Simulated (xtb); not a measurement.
F$_{3}$Gd, with 5 unpaired electrons asked for (the valence electrons treated here are even in number, so the state that xtb fills isn't a sextet), at a GFN2-xTB geometry of the parent state (such geometries of metal compounds can be far from the true shape) (GFN-xTB holds the 4f electrons in the core, so unpaired electrons go into valence orbitals and the state isn't the physical one) (another spin typed on purpose, not shown lowest).

xtb was given this input:
```
$ xtb mol.xyz --gfn 0 --chrg 0 --uhf 5 --json

# file mol.xyz
4

Gd     0.16090987    -0.19183516    -0.35220894
F     -1.72584718    -0.05273151     0.73507864
F     -0.65338502     1.74166647     0.24770069
F      1.23498424    -0.32477386     1.52181756
```

**Question.** What does this run give for the partial charges in atom order, total energy?

**Answer.** 
- partial charges in atom order = Gd1 0.98, F2 -0.32, F3 -0.32, F4 -0.34
- total energy = -12.7393 Eh
